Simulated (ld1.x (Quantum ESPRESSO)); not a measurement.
## PBE ultrasoft dataset for iron, fully relativistic all-electron reference.

Input for ld1.x (Quantum ESPRESSO) 7.5:

```
&input
   title='Fe', zed=26., rel=2, dft='PBE', iswitch=3,
   config='[Ar] 3d6 4s1 4p1', rel_dist='average',
   nld=5, rlderiv=2.55, eminld=-3.0, emaxld=5.0, deld=0.02
 /
 &inputp
   pseudotype=3, tm=.true., lloc=-2, rcloc=1.30,
   nlcc=.true., new_core_ps=.true., rcore=0.80,
   which_augfun='PSQ', rmatch_augfun_nc=.true.,
   file_pseudopw='Fe.UPF', file_wfcaegen='ae.wfc', file_wfcncgen='nc.wfc', file_beta='beta', file_chi='chi', file_wfcusgen='us.wfc'
 /
6
4S  1  0   1.00   0.00  1.45  1.75  0.0
4S  1  0   0.00   0.55  1.45  1.75  0.0
4P  2  1   1.00   0.00  2.15  2.35  0.0
4P  2  1   0.00   0.55  2.15  2.35  0.0
3D  3  2   6.00   0.00  1.00  1.20  0.0
3D  3  2   0.00   1.55  1.00  1.20  0.0
 &test
   configts(1)='3d6 4s1 4p1'
 /
```

Command:

```bash
ld1.x < Fe.in > Fe.out
```

Resulting log (shortened: banner, matrices, multipoles, cross overlaps and the repeated all-electron block are left out):

```
[... start of the log left out ...]

     ------------------- End of pseudopotential generation -------------------

     Computing logarithmic derivative in   2.54893

       Warning: n=3, l=2 expected 0 nodes, found 1
       Setting wfc to zero for this iteration
       (This warning will only be printed once per wavefunction)

       Zero norm: self consistency problem; state:  3 (l=  0, j=0.5)
       Zero norm: self consistency problem; state:  3 (l=  0, j=0.5)
       Zero norm: self consistency problem; state:  3 (l=  0, j=0.5)
       Zero norm: self consistency problem; state:  3 (l=  0, j=0.5)
       Zero norm: self consistency problem; state:  3 (l=  0, j=0.5)
       Zero norm: self consistency problem; state:  3 (l=  0, j=0.5)
       Zero norm: self consistency problem; state:  3 (l=  0, j=0.5)
       Zero norm: self consistency problem; state:  1 (l=  2, j=1.5)
       Zero norm: self consistency problem; state:  2 (l=  2, j=2.5)
       Zero norm: self consistency problem; state:  3 (l=  0, j=0.5)
       Zero norm: self consistency problem; state:  3 (l=  0, j=0.5)
       Zero norm: self consistency problem; state:  3 (l=  0, j=0.5)
       Zero norm: self consistency problem; state:  3 (l=  0, j=0.5)
       Zero norm: self consistency problem; state:  3 (l=  0, j=0.5)
       Zero norm: self consistency problem; state:  3 (l=  0, j=0.5)
       Zero norm: self consistency problem; state:  3 (l=  0, j=0.5)
       Zero norm: self consistency problem; state:  3 (l=  0, j=0.5)
       Zero norm: self consistency problem; state:  1 (l=  2, j=1.5)
       Zero norm: self consistency problem; state:  2 (l=  2, j=2.5)
       Zero norm: self consistency problem; state:  3 (l=  0, j=0.5)

 %%%%%%%%%%%%%%%%%%%%%%%%%%%%%%%%%%%%%%%%%%%%%%%%%%%%%%%%%%%%%%%%%%%%%%%%%%%%%%
     Error in routine chargeps (1):
     negative rho
 %%%%%%%%%%%%%%%%%%%%%%%%%%%%%%%%%%%%%%%%%%%%%%%%%%%%%%%%%%%%%%%%%%%%%%%%%%%%%%

     stopping ...
```

The run stopped because the pseudo-density turned negative during the self-consistent test, most likely because a state had been found with a wrong node count and its wave set to zero before.

The run took about 6.5 s on one core of a shared server CPU.
